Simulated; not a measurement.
One change: `Cl[SiH]1CN1` becomes `S[SiH]1CN1`.

PBE0-D4/def2-TZVP geometries, multiplicity 1. Each molecule was computed in one conformer, which needn't be the lowest.

```csv
property,`Cl[SiH]1CN1`
LUMO energy (B3LYP/def2-TZVPP) / eV,-0.14
size of the dipole moment (B3LYP/def2-TZVPP) / D,0.48
HOMO energy (B3LYP/def2-TZVPP) / eV,-6.83
size of the dipole moment (ωB97M-V/def2-TZVPP) / D,0.45
LUMO energy (ωB97M-V/def2-TZVPP) / eV,1.80
HOMO energy (ωB97M-V/def2-TZVPP) / eV,-9.34
```

Q: What does the change do to each property? (Estimate.)

A: The calculation gave: 
```csv
property,`S[SiH]1CN1`,shift
LUMO energy (B3LYP/def2-TZVPP) / eV,0.00,0.14
size of the dipole moment (B3LYP/def2-TZVPP) / D,1.09,0.61
HOMO energy (B3LYP/def2-TZVPP) / eV,-6.61,0.22
size of the dipole moment (ωB97M-V/def2-TZVPP) / D,1.08,0.63
LUMO energy (ωB97M-V/def2-TZVPP) / eV,1.96,0.16
HOMO energy (ωB97M-V/def2-TZVPP) / eV,-9.06,0.28
```

With PBE0 the HOMO rises by 0.23 eV and the LUMO rises by 0.17 eV, so the gap narrows by about 0.06 eV. PBE moves the HOMO by 0.19 eV and ωB97M-V by 0.28 eV. The zero-point energy changes by 20.9 kJ/mol with +3 modes. Dipoles are sizes alone; their direction can turn.

B3LYP here is the variant with VWN-RPA as its local correlation; programs differ in this.

Positive LUMOs are unbound, so they and the gaps depend on the basis.

Wall-clock times of runs on species here (8 to 9 atoms): PBE0-D4/def2-TZVPP single point (2 runs), 3.6 to 3.9 s each; B97M-V/def2-TZVPP single point (2 runs), 8 to 11 s each; PBE0-D4/def2-TZVP relaxation (2 runs), 37 to 41 s each; PBE0-D4/def2-TZVP vibrational analysis (2 runs), 2.3 to 3.2 min each. They ran on 2 threads of Intel Xeon Platinum 8259CL. The hosts were shared with other jobs. The program was a development build.
